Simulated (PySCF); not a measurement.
Members of one series of related molecules.

All values: PBE0/pcSseg-1 (PySCF) at GFN2-xTB geometries, gas phase, one conformer each.

(1) Rank by the highest IAO charge on any atom, highest value first.
A. `[SiH3][SiH2]/C(Cl)=C\CCCl`
B. `CC(C)C/C=C(\Cl)[SiH2][SiH3]`
C. `O=C(O)C/C=C(\Cl)[SiH2][SiH3]`

(2) Rank by HOMO energy, highest first.
A. `O=C(C)OC/C=C(\[SiH2][SiH3])Cl`
B. `C/C=C(/Cl)[SiH2][SiH3]`
C. `[SiH3][SiH2]/C(Cl)=C\CCCl`
D. `CC(=S)C/C=C(\Cl)[SiH2][SiH3]`

(3) Rank by LUMO energy, highest first.
A. `O=C(O)C/C=C(\Cl)[SiH2][SiH3]`
B. `CC(=S)C/C=C(\Cl)[SiH2][SiH3]`
C. `C(/C=C(\[SiH2][SiH3])Cl)OC(C)=O`
D. `CC(C)C/C=C(\Cl)[SiH2][SiH3]`

Answers

(1) C (+0.540 e), B (+0.465 e), A (+0.448 e).

(2) D (-6.41 eV), B (-7.17 eV), C (-7.33 eV), A (-7.55 eV).

(3) D (-0.47 eV), A (-0.66 eV), C (-1.04 eV), B (-2.17 eV).

All values together:

```tsv
SMILES	change	formula	μ (D)	HOMO (eV)	LUMO (eV)	lowest IAO charge (e)	highest IAO charge (e)	lowest Hirshfeld charge (e)	highest Hirshfeld charge (e)
C/C=C(/Cl)[SiH2][SiH3]	parent	C3H9ClSi2	2.05	-7.17	-0.57	-0.421 (C)	+0.449 (Si)	-0.110 (C)	+0.234 (Si)
CC(=S)C/C=C(\Cl)[SiH2][SiH3]	H on C replaced by C(S)CH3	C5H11ClSSi2	1.72	-6.41	-2.17	-0.434 (C)	+0.466 (Si)	-0.128 (S)	+0.239 (Si)
CC(=O)OC/C=C(/Cl)[SiH2][SiH3]	H on C replaced by OCOCH3	C5H11ClO2Si2	1.16	-7.55	-1.04	-0.476 (C)	+0.528 (C)	-0.262 (O)	+0.239 (Si)
CC(=O)C/C=C(\Cl)[SiH2][SiH3]	H on C replaced by COCH3	C5H11ClOSi2	2.24	-7.23	-0.58	-0.481 (C)	+0.465 (Si)	-0.232 (O)	+0.237 (Si)
CCOC/C=C(/Cl)[SiH2][SiH3]	H on C replaced by OC2H5	C5H13ClOSi2	4.12	-7.10	-0.60	-0.420 (C)	+0.470 (Si)	-0.117 (C)	+0.214 (Si)
O=C(O)C/C=C(\Cl)[SiH2][SiH3]	H on C replaced by COOH	C4H9ClO2Si2	1.52	-7.49	-0.66	-0.485 (O)	+0.540 (C)	-0.270 (O)	+0.238 (Si)
CC(C)C/C=C(\Cl)[SiH2][SiH3]	H on C replaced by iPr	C6H15ClSi2	1.71	-7.22	-0.47	-0.418 (C)	+0.465 (Si)	-0.123 (C)	+0.234 (Si)
[SiH3][SiH2]/C(Cl)=C\CCCl	H on C replaced by CH2Cl	C4H10Cl2Si2	2.91	-7.33	-0.67	-0.263 (C)	+0.448 (Si)	-0.078 (C/H)	+0.220 (Si)
C=CC/C=C(\Cl)[SiH2][SiH3]	H on C replaced by vinyl	C5H11ClSi2	1.46	-7.28	-0.70	-0.323 (C)	+0.465 (Si)	-0.105 (C)	+0.235 (Si)
```

Conformers: `[CH3:1]/[CH:2]=[C:3](/[Cl:4])[SiH2:5][SiH3:6]` with C2–C3–Si5–Si6 89°; `[CH3:1][C:2](=[S:3])[CH2:4]/[CH:5]=[C:6](\[Cl:7])[SiH2:8][SiH3:9]` with C1–C2–C4–C5 -84°, C2–C4–C5–C6 103°, C5–C6–Si8–Si9 113°; `[CH3:1][C:2](=[O:3])[O:4][CH2:5]/[CH:6]=[C:7](/[Cl:8])[SiH2:9][SiH3:10]` with C1–C2–O4–C5 -179°, C2–O4–C5–C6 179°, O4–C5–C6–C7 112°, C6–C7–Si9–Si10 -83°; `[CH3:1][C:2](=[O:3])[CH2:4]/[CH:5]=[C:6](\[Cl:7])[SiH2:8][SiH3:9]` with C1–C2–C4–C5 166°, C2–C4–C5–C6 -106°, C5–C6–Si8–Si9 -110°; `[CH3:1][CH2:2][O:3][CH2:4]/[CH:5]=[C:6](/[Cl:7])[SiH2:8][SiH3:9]` with C1–C2–O3–C4 178°, C2–O3–C4–C5 170°, O3–C4–C5–C6 -24°, C5–C6–Si8–Si9 84°; `[O:1]=[C:2]([OH:3])[CH2:4]/[CH:5]=[C:6](\[Cl:7])[SiH2:8][SiH3:9]` with O1–C2–O3–H 0°, O1–C2–C4–C5 0°, C2–C4–C5–C6 113°, C5–C6–Si8–Si9 108°; `[CH3:1][CH:2]([CH3:3])[CH2:4]/[CH:5]=[C:6](\[Cl:7])[SiH2:8][SiH3:9]` with C1–C2–C4–C5 66°, C2–C4–C5–C6 -113°, C5–C6–Si8–Si9 -111°; `[SiH3:1][SiH2:2]/[C:3]([Cl:4])=[CH:5]\[CH2:6][CH2:7][Cl:8]` with Si1–Si2–C3–Cl4 63°, C3–C5–C6–C7 100°, C5–C6–C7–Cl8 -66°; `[CH2:1]=[CH:2][CH2:3]/[CH:4]=[C:5](\[Cl:6])[SiH2:7][SiH3:8]` with C1–C2–C3–C4 -114°, C2–C3–C4–C5 -108°, C4–C5–Si7–Si8 -113°.

Q: Give the shifts from the parent, `C/C=C(/Cl)[SiH2][SiH3]`.

A: 
```csv
SMILES,change in μ (D),change in HOMO (eV),change in LUMO (eV)
CC(=S)C/C=C(\Cl)[SiH2][SiH3],-0.33,+0.76,-1.60
CC(=O)OC/C=C(/Cl)[SiH2][SiH3],-0.89,-0.38,-0.47
CC(=O)C/C=C(\Cl)[SiH2][SiH3],+0.19,-0.06,-0.01
CCOC/C=C(/Cl)[SiH2][SiH3],+2.07,+0.07,-0.03
O=C(O)C/C=C(\Cl)[SiH2][SiH3],-0.53,-0.32,-0.09
CC(C)C/C=C(\Cl)[SiH2][SiH3],-0.34,-0.05,+0.10
[SiH3][SiH2]/C(Cl)=C\CCCl,+0.86,-0.16,-0.10
C=CC/C=C(\Cl)[SiH2][SiH3],-0.59,-0.11,-0.13
```

Cost: 9 timed runs behind this (PBE0/pcSseg-1 NMR shielding; inputs of 15 to 24 atoms) took 19 to 88 s of wall time each (median 63 s), on one thread of Arm Neoverse V1 or Arm Neoverse V2. The hosts were shared with other jobs.
